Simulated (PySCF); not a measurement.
# Substituent effects on chemical shifts

Parent skeleton `[CH2:1]=[CH:2][SiH2:3][O:4][C:5]([CH3:6])=[S:7]`; one hydrogen on atom 2 is replaced by X. Hydrogens on one atom are averaged.

PySCF calculation with geometry: GFN2-xTB and shielding tensors at PBE0/pcSseg-1 (GIAO); one conformer, isolated molecule, fast rotation and ring inversion assumed for equivalent nuclei, non-relativistic.

References, each an isolated molecule treated in the same way: TMS for ¹³C (σref 186.93) and ²⁹Si (σref 349.16) and ¹H (σref 31.72); H2O for ¹⁷O (σref 336.08); ³³S (σref 503.73) vs CS2.

Parent (X = H): C1 144.9, C2 140.7, Si3 -36.2, O4 267.5, C5 233.9, C6 37.3, S7 496.4, H(C1) 6.36, H(Si3) 5.35 ppm. Effects are Δδ = δ(X) − δ(H), positive for deshielding.

Known members:
```json
{"X": "C(S)CH3", "C1": "-12.7", "C2": "+25.1", "Si3": "+4.8", "O4": "-5.3", "C5": "+1.3", "C6": "+0.7", "S7": "+16.7", "H(C1)": "-0.10", "H(Si3)": "-0.07"}
{"X": "COCH3", "C1": "-6.6", "C2": "+19.0", "Si3": "+8.3", "O4": "-5.1", "C5": "+1.5", "C6": "+1.2", "S7": "-1.8", "H(C1)": "+0.10", "H(Si3)": "-0.13"}
{"X": "CH2SiH3", "C1": "-9.5", "C2": "+7.5", "Si3": "-4.1", "O4": "-3.7", "C5": "-0.7", "C6": "+0.0", "S7": "+2.8", "H(C1)": "-0.16", "H(Si3)": "-0.16"}
```

Four more derivatives gave (Δδ, ppm):
```
compound     C1     C2   Si3     O4    C5    C6     S7  H(C1)  H(Si3)
       1   +7.1   +5.0  +2.0   +2.3  +0.1  -0.2   -7.7  +0.73   -0.08
       2  -10.8   +3.2  -5.4   +0.9  +0.9  +0.5   +1.6  -0.34   -0.15
       3  -44.5  +29.8  -4.7  -34.4  -4.7  -0.2  +88.5  -1.66   -0.15
       4   -9.2   +5.1  -1.0   -4.2  -0.8  -0.1   -1.4  -0.21   -0.10
```

Their substituents are CH3, COOH, OC2H5, SSiH3. Which is which?

Answers

1: X = COOH (C=C([SiH2]OC(C)=S)C(=O)O); 2: X = SSiH3 (C=C([SiH2]OC(C)=S)S[SiH3]); 3: X = OC2H5 (C=C(OCC)[SiH2]OC(C)=S); 4: X = CH3 (C=C(C)[SiH2]OC(C)=S).

Unscaled 17O shifts of doubly bonded oxygen tend to come out too high, by tens of ppm or more. Experimental scales use liquid or dissolved standards, which lie at an offset from isolated H2O (liquid H2O: subtract about 36 ppm).

Cost: 8 timed runs behind this (PBE0/pcSseg-1 NMR shielding; inputs of 15 to 22 atoms) took 41 s to 2.2 min of wall time each (median 1.8 min), on one thread of Arm Neoverse N1 or Arm Neoverse V1. The hosts were shared with other jobs, which can slow a run.
